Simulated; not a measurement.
Results of a calculation; reference values are marked as such.
Species: Lu. Configuration: [Xe] 4f14 5d1 6s2. Level of theory: Dirac Kohn-Sham, LDA (Slater exchange, Perdew-Wang correlation), spin-unpolarised, spherical densities, point nucleus; open shells fill j = l - 1/2 first (a radial shooting solver on a logarithmic mesh with Libxc functionals).

Normalised radial functions P(r) = r R(r) (large component), r in bohr:

r           5d3/2    5d5/2
0.002538   0.0001   0.0000
0.002979   0.0001   0.0000
0.003496   0.0001   0.0001
0.004102   0.0002   0.0001
0.004814   0.0003   0.0002
0.005649   0.0004   0.0002
0.00663    0.0006   0.0004
0.00778    0.0009   0.0006
0.00913    0.0013   0.0009
0.01071    0.0020   0.0014
0.01257    0.0029   0.0022
0.01475    0.0044   0.0034
0.01731    0.0064   0.0051
0.02032    0.0094   0.0076
0.02384    0.0137   0.0113
0.02798    0.0196   0.0165
0.03284    0.0278   0.0237
0.03853    0.0387   0.0335
0.04522    0.0527   0.0463
0.05307    0.0701   0.0623
0.06227    0.0905   0.0814
0.07308    0.1126   0.1025
0.08576    0.1342   0.1235
0.1006     0.1512   0.1409
0.1181     0.1585   0.1498
0.1386     0.1501   0.1444
0.1626     0.1207   0.1195
0.1909     0.0679   0.0723
0.224     -0.0056   0.0046
0.2628    -0.0905  -0.0754
0.3084    -0.1708  -0.1533
0.362     -0.2268  -0.2104
0.4248    -0.2409  -0.2296
0.4985    -0.2030  -0.2003
0.585     -0.1145  -0.1224
0.6865     0.0130  -0.0059
0.8056     0.1605   0.1322
0.9453     0.3074   0.2728
1.109      0.4355   0.3982
1.302      0.5317   0.4958
1.528      0.5901   0.5589
1.793      0.6105   0.5866
2.104      0.5976   0.5824
2.469      0.5587   0.5528
2.897      0.5017   0.5047
3.4        0.4332   0.4438
3.99       0.3586   0.3749
4.682      0.2827   0.3024
5.495      0.2104   0.2310
6.448      0.1463   0.1654
7.567      0.0939   0.1099
8.88       0.0551   0.0670
10.42      0.0292   0.0372
12.23      0.0138   0.0186
14.35      0.0058   0.0082
16.84      0.0021   0.0032

5d3/2: eigenvalue -2.040 eV, 2 radial nodes at r = 0.221, 0.676 bohr, <r> = 2.80 bohr, 90 % of the charge inside 4.76 bohr. 5d5/2 (empty): eigenvalue -1.720 eV, 2 radial nodes at r = 0.226, 0.691 bohr, <r> = 2.98 bohr, 90 % of the charge inside 5.08 bohr.

Run time: the run behind this took 0.26 s of wall time on one thread (processor not recorded).
